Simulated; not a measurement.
Reactions of `O[SiH](O)C#C[SiH3]`.

Computed with an electronic-structure code on PBE0-D4/def2-TZVP structures; ΔE is electronic, products minus reactants. CCSD(T)/CBS is the MP2 limit (def2-TZVPP, def2-QZVPP) plus CCSD(T) − MP2 in def2-TZVPP, frozen cores. This one scheme is used for every species, atoms too. Functionals use def2-TZVPP. No spin–orbit coupling; open shells (•) take unrestricted orbitals. Spin–orbit coupling would lower the free atoms: a little for C, O, Si. Each species was taken in one conformer, which may not be the lowest.

```json
{"reaction": "`O[SiH](O)C#C[SiH3]` → `OC#C[SiH3]` + `O[SiH]`", "CCSD(T)/CBS(def2) (kJ/mol)": "434"}
{"reaction": "`O[SiH](O)C#C[SiH3]` + `C=C` → `C=C[SiH](O)O` + `C#C[SiH3]`", "CCSD(T)/CBS(def2) (kJ/mol)": "33"}
{"reaction": "`O[SiH](O)C#C[SiH3]` → `O=CC1([SiH3])O[SiH2]1`", "CCSD(T)/CBS(def2) (kJ/mol)": "285"}
{"reaction": "`O[SiH](O)C#C[SiH3]` + H₂ → `C#C[SiH3]` + `O[SiH2]O`", "CCSD(T)/CBS(def2) (kJ/mol)": "?"}
{"reaction": "`O[SiH](O)C#C[SiH3]` + `S[SiH2]Cl` → `O[SiH](O)S[SiH2]Cl` + `C#C[SiH3]`", "CCSD(T)/CBS(def2) (kJ/mol)": "-33"}
{"reaction": "`O[SiH](O)C#C[SiH3]` + `O[SiH2]O` → `O[SiH2]O[SiH](O)O` + `C#C[SiH3]`", "CCSD(T)/CBS(def2) (kJ/mol)": "-98"}
{"reaction": "`O[SiH](O)C#C[SiH3]` + `O[SiH2]F` → `O[SiH](O)O[SiH2]F` + `C#C[SiH3]`", "CCSD(T)/CBS(def2) (kJ/mol)": "-95"}
{"reaction": "`O[SiH](O)C#C[SiH3]` → 2 C• + 6 H• + 2 O• + 2 Si•", "CCSD(T)/CBS(def2) (kJ/mol)": "4725"}
{"reaction": "`O[SiH](O)C#C[SiH3]` → `O[Si]1([SiH3])C=CO1`", "CCSD(T)/CBS(def2) (kJ/mol)": "?"}
{"reaction": "`O[SiH](O)C#C[SiH3]` + NH₃ → `NC#C[SiH3]` + `O[SiH2]O`", "CCSD(T)/CBS(def2) (kJ/mol)": "?"}
```

Task: Fill in the missing values. (Best estimate.)

Result: Computed: `O[SiH](O)C#C[SiH3]` + H₂ → `C#C[SiH3]` + `O[SiH2]O`: +24.2 kJ/mol; `O[SiH](O)C#C[SiH3]` → `O[Si]1([SiH3])C=CO1`: +67.5 kJ/mol; `O[SiH](O)C#C[SiH3]` + NH₃ → `NC#C[SiH3]` + `O[SiH2]O`: +98.8 kJ/mol.

Largest T1 diagnostic: 0.016, for `O=CC1([SiH3])O[SiH2]1`.

Wall times of runs on species here (2 to 12 atoms): PBE0-D4/def2-TZVPP single point (17 runs), 0.05 to 16 s each on 2 to 4 threads, plus one NVIDIA H100 GPU for 2 of the runs; PBE0-D4/def2-TZVP vibrational analysis (14 runs), 0.15 s to 2.1 min each on 2 to 4 threads, plus one NVIDIA H100 GPU for 2 of the runs. They ran on various AMD EPYC and Arm Neoverse processors (where recorded). Some hosts and some GPUs were shared, so the times are rough. The program was a development build.
